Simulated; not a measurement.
Reactions of `B[SiH](F)OC`.

Program: an electronic-structure code. Geometries: PBE0-D4/def2-TZVP. ΔE: electronic, gas phase. CBS: MP2 limit from def2 TZ/QZ plus the TZ coupled-cluster correction, frozen cores. This one scheme is used for every species. One conformer a species, not always the lowest.

Question: Order these by ΔE at CCSD(T)/CBS, lowest first. (An estimate is asked.)
A. `B[SiH](F)OC` + `NCS` → `BNCS` + `CO[SiH2]F`
B. `B[SiH](F)OC` + `O[SiH2]F` → `CO[SiH](F)O[SiH2]F` + BH₃
C. `B[SiH](F)OC` + `C[SiH](O)[SiH3]` → `CO[SiH](C)[SiH3]` + `B[SiH](O)F`
D. `B[SiH](F)OC` + `CN[SiH2]N` → `BN(C)[SiH2]N` + `CO[SiH2]F`
E. `B[SiH](F)OC` + `CC[SiH2]S` → `BC(C)[SiH2]S` + `CO[SiH2]F`
F. `B[SiH](F)OC` + `CC[SiH2]F` → `CO[SiH](F)CC[SiH2]F` + BH₃
G. `B[SiH](F)OC` + NH₃ → `B[SiH](N)F` + CH₃OH
H. `B[SiH](F)OC` + `OCB[SiH3]` → `B[Si](O)(F)OC` + `CB[SiH3]`

Answer: H (-224.5 kJ/mol), A (-188.8 kJ/mol), D (-174.0 kJ/mol), B (-162.6 kJ/mol), E (-45.6 kJ/mol), F (-25.3 kJ/mol), C (+0.5 kJ/mol), G (+42.0 kJ/mol).

Largest T1 diagnostic: 0.013, for `BNCS`.

Wall-clock times of runs on species here: PBE0-D4/def2-TZVP vibrational analysis (17 runs), 3.5 s to 3.1 min each. They ran on 2 to 4 threads of various AMD EPYC, Arm Neoverse and Intel Xeon processors (where recorded), plus one NVIDIA H100 GPU for one of the runs. Some shared hosts and GPUs; development build.
